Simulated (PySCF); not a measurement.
C₈H₁₅P.
Atom-mapped SMILES: `[CH2:1]=[CH:2][CH2:3][P:4]([CH3:5])[CH:6]1[CH2:7][CH2:8][CH2:9]1`

Geometry (GFN2-xTB, Å), atoms numbered from 1 in this order:
```xyz
24
C8H15P angstrom
C     -3.8611   -0.2645   -0.1566
C     -2.8244   -0.7959    0.4666
C     -1.5380   -0.0918    0.7095
P     -0.1626   -0.8766   -0.2960
C     -0.6464   -0.2155   -1.9551
C      1.1453    0.3812    0.1219
C      1.8040    0.2134    1.5041
C      3.1861    0.2772    0.8399
C      2.5197    0.1600   -0.5377
H     -3.8444    0.7501   -0.5210
H     -4.7714   -0.8149   -0.3221
H     -2.8668   -1.8184    0.8189
H     -1.2444   -0.1909    1.7587
H     -1.6139    0.9693    0.4564
H      0.1326   -0.4558   -2.6762
H     -0.7951    0.8634   -1.9243
H     -1.5706   -0.7002   -2.2651
H      0.7619    1.3930   -0.0414
H      1.5856    0.9909    2.2342
H      1.5953   -0.7591    1.9495
H      3.6846    1.2331    0.9903
H      3.8747   -0.5229    1.1030
H      2.8170    0.9002   -1.2783
H      2.6206   -0.8342   -0.9717
```

Definitions: NICS(0) = −σiso at the ring centroid; NICS(1) = −σiso and NICS(1)zz = −σzz at ±1 Å along the ring normal z. Level: GIAO PBE0/pcSseg-1 (PySCF, non-relativistic, gas phase) on the GFN2-xTB geometry, one conformer.

Ring bond lengths (Å), with Mayer bond orders in brackets: C6–C7 1.540 (1.00), C7–C8 1.535 (1.05), C8–C9 1.535 (1.05), C9–C6 1.540 (0.99).

Task: Give the NICS values of each ring in ppm.

Result: 
| ring | type | NICS(0) | NICS(1), two faces | NICS(1)zz, two faces | rms pucker (Å) | centre to ring atoms, mean (Å) |
| --- | --- | --- | --- | --- | --- | --- |
| C6–C7–C8–C9 | 4-membered carbocycle; formal bonds all single | 1.9 | 0.3 / 0.4 | 6.5 / 5.0 | 0.07 | 1.08 |

Task: What do they say, and how far can they be read as aromaticity?

Result: 
- C6–C7–C8–C9: mean NICS(1)zz 5.8 ppm, deshielded. C6, C7, C8, C9 have four or more neighbours; no verdict on aromaticity is drawn.

Task: What is the mean of the two in-plane components of NICS at the second NICS(1) probe listed for ring C6–C7–C8–C9, 1 Å off the ring?

Result: The isotropic value is a third of the trace: (3 × 0.4 − (5.0))/2 = -1.9 ppm.

Task: List the ring angles and the Hirshfeld charges of the ring atoms.

Result: 
- C6–C7–C8–C9: C6 89.3° (-0.070 e), C7 89.6° (-0.075 e), C8 89.7° (-0.070 e), C9 89.5° (-0.075 e); sum 358.0° against 360° for a flat convex ring.

Task: What are the shieldings of the ring atoms and their hydrogens in the same run (means over atoms taken as equivalent)?

Result: 
```tsv
atoms	environment	σ isotropic (ppm)	principal values of the symmetric part, first atom (ppm)
C6	sp3 carbon bound to phosphorus	147.6	136.7, 144.4, 161.8
C7 (×2)	four-membered-ring carbon	161.4	148.6, 152.8, 182.9
C8	four-membered-ring carbon	167.0	155.6, 164.2, 181.3
H18	methine hydrogen	29.68	26.7, 30.9, 31.4
H19 (×2)	methylene hydrogen	29.53	25.6, 27.7, 35.3
H20 (×2)	methylene hydrogen	29.76	26.1, 29.7, 33.5
H21	methylene hydrogen	29.47	26.3, 26.7, 35.5
H22	methylene hydrogen	29.62	25.8, 26.5, 36.6
```

Timing: the PBE0/pcSseg-1 NMR shielding run behind this (24 atoms in its input) took 50 s (wall time) on one thread of Arm Neoverse V1, with a peak memory of 1.1 GiB. The host was shared, so the time is rough.
